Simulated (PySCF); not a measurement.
ZrF4(en), C₂H₈F₄N₂Zr (singlet state).
Geometry (PBE0-D3(BJ)/def2-SVP, Å), atoms numbered from 1 in this order:
```
atom  x, y, z in Å
Zr1   -1.293   -1.317    0.011
F2    -0.877   -0.924    1.884
F3    -0.914   -0.898   -1.865
N4     1.102   -0.918    0.012
C5     1.398    0.467   -0.357
C6     0.442    1.411    0.351
N7    -0.940    1.085   -0.002
H8     1.397   -1.116    0.968
H9     1.580   -1.573   -0.605
H10    2.438    0.755   -0.126
H11    1.263    0.554   -1.446
H12    0.542    1.290    1.441
H13    0.707    2.454    0.107
H14   -1.157    1.373   -0.956
H15   -1.599    1.550    0.622
F16   -3.192   -0.987    0.018
F17   -0.925   -3.208    0.004
```

Computed at PBE0/pcSseg-1 (def2-TZVP on Zr) (PySCF, non-relativistic but for the core potentials past Kr), with Q(14N) = 0.02044 b: N4, 14N (I = 1): χzz = -4.087 MHz, η = 0.219.

(1) Find the zero-field quadrupole resonance frequencies of 14N at N4.

Results:

(1) From ν± = (3/4)|χ|(1 ± η/3) and ν0 = |χ|η/2: ν+ 3.289 MHz, ν− 2.841 MHz, ν0 0.448 MHz (nitrogen bonded to C, Zr and 2 H).

In a crystal, neighbours and librations shift these lines. Isolated species at its PBE0-D3(BJ)/def2-SVP geometry, gas phase. Atoms past krypton carry effective core potentials; spin–orbit coupling is left out. These gradients aren't converged with respect to the basis.

The PBE0/pcSseg-1 Zr:def2-TZVP NMR shielding run behind this (17 atoms in its input) took 73 s of wall time on one thread of Arm Neoverse V1, with a peak memory of 1.3 GiB. The host was shared with other jobs, which can slow a run.
